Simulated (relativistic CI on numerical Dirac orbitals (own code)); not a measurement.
**Sensitivity of the levels of Bk⁶⁰⁺ to α and to the nuclear radius**

Computed by Dirac-Coulomb-Breit CI, KLI orbitals optimised for each configuration, derivatives by finite differences, unscaled Slater integrals, QED left out (own radial code, finite nucleus).

CI space (outside the closed core [Ar] 3d10): 4s2 4p6 4d, 4s2 4p6 4f, 4s2 4p5 4d2, 4s2 4p5 4d 4f, 4s 4p6 4d2, 4s 4p6 4d 4f. Double excitations out of closed p, d and f shells are left out; levels of such configurations are missing from the list, as are those of other unlisted configurations, and high levels can miss mixing partners.

With x = (α/α₀)² − 1 an excitation energy changes as ω = ω₀ + qx; K = 2q/ω₀ is the relative enhancement. Terms are leading LS components, so labels can repeat. The field-shift factor is F = δν/δ⟨r²⟩ for the transition from the lowest level.

Lowest level 4s2 4p6 4d 2D_3/2.

```
               Level  ω₀ (cm⁻¹)  q (cm⁻¹)  F (GHz/fm²)
   4s2 4p6 4d 2D_5/2     640934    666300         66.8
 4s2 4p5 4d2 4D°_3/2    1938046    150600         85.7
 4s2 4p5 4d2 4D°_1/2    1960553    171900         90.4
 4s2 4p5 4d2 4F°_5/2    1983325    156400         85.1
 4s2 4p5 4d2 2G°_7/2    1995872    148300         80.3
 4s2 4p5 4d2 2P°_3/2    2102632    163600           88
 4s2 4p5 4d2 4D°_5/2    2541894    812200          150
 4s2 4p5 4d2 4G°_9/2    2577164    812100          144
 4s2 4p5 4d2 4F°_7/2    2589130    817800          148
 4s2 4p5 4d2 4D°_3/2    2615267    821700          154
 4s2 4p5 4d2 4P°_5/2    2619792    818600          151
4s2 4p5 4d2 2H°_11/2    2631882    812600          144
 4s2 4p5 4d2 2G°_7/2    2639591    812100          151
```

At this charge energies of transitions that change n are usually good to better than 1 %, and those within a shell (Δn = 0) to a few per cent.

Which transition from the lowest level has the largest |K|?

4s2 4p6 4d 2D_5/2 at 640934 cm⁻¹, K = 2.08.
